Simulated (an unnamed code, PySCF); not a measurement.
Gas-phase reaction (SMILES): N[Si](N)(Cl)Cl + Cl (HCl) → N[Si](Cl)(Cl)Cl + N (NH3); hydrogen chloride cleaves one Si-N bond, a model of a ligand-exchange step.

Geometries: B3LYP-D3(BJ)/def2-TZVP minima from the unnamed code, one conformer each, not searched for the lowest. Valence correlation only, unless marked. Spin-orbit coupling is left out. Non-relativistic. CBS(X,Y): correlation extrapolated as X^-3; Hartree-Fock from the larger set. [CCSD(T)-MP2]/basis is that difference in the basis named. Thermal terms are rigid-rotor harmonic-oscillator values from B3LYP-D3(BJ) frequencies (unnamed code or PySCF) at 298.15 K and 1 atm. 1 Eh = 627.5095 kcal/mol.

```
species          E, RI-MP2/CBS(aug-cc-pV(T+d)Z,aug-cc-pV(Q+d)Z)+[CCSD(T)-MP2]/aug-cc-pV(T+d)Z (unnamed code) (Eh)  E, r2SCAN-D4/def2-TZVPD (unnamed code + dftd4) (Eh)  H - E (Eh)  G - E (Eh)
---------------  ------------------------------------------------------------------------------------------  ---------------------------------------------  ----------  ----------
N[Si](N)(Cl)Cl                                                                                  -1320.63061                                    -1321.94004     0.06501     0.02550
Cl (HCl)                                                                                         -460.37874                                     -460.78611     0.01000    -0.01120
N[Si](Cl)(Cl)Cl                                                                                 -1724.50925                                    -1726.18725     0.03959    -0.00133
N (NH3)                                                                                           -56.50756                                      -56.54744     0.03799     0.01614
```

Q: Work out ΔE and ΔH, ΔG, ΔS and the equilibrium constant at 298.15 K at the first level, then ΔH at the second.

A: 
1. ΔE = [(-1724.50925) + (-56.50756)] - [(-1320.63061) + (-460.37874)] = -0.00746 Eh = -4.7 kcal/mol at RI-MP2/CBS(aug-cc-pV(T+d)Z,aug-cc-pV(Q+d)Z)+[CCSD(T)-MP2]/aug-cc-pV(T+d)Z.
2. The terms H - E add up to 0.00257 Eh, so ΔH = (-0.00746 + (0.00257))×627.5095 = -3.1 kcal/mol.
3. The terms G - E add up to 0.00051 Eh, so ΔG = -4.4 kcal/mol, and ΔS = (0.00257 - (0.00051))×627509.5/298.15 = 4.3 cal/(mol K).
4. log10 K = -ΔG/(RT ln 10) = 3.2, with RT ln 10 = 1.3642 kcal/mol.
5. At r2SCAN-D4/def2-TZVPD the same steps give ΔE = -5.4 and ΔH = -3.7 kcal/mol, a shift of -0.7 from the first level (taken before rounding).
6. These values are not checked against measurement here, since the tables used lack a sound gas-phase enthalpy of formation for at least one species.
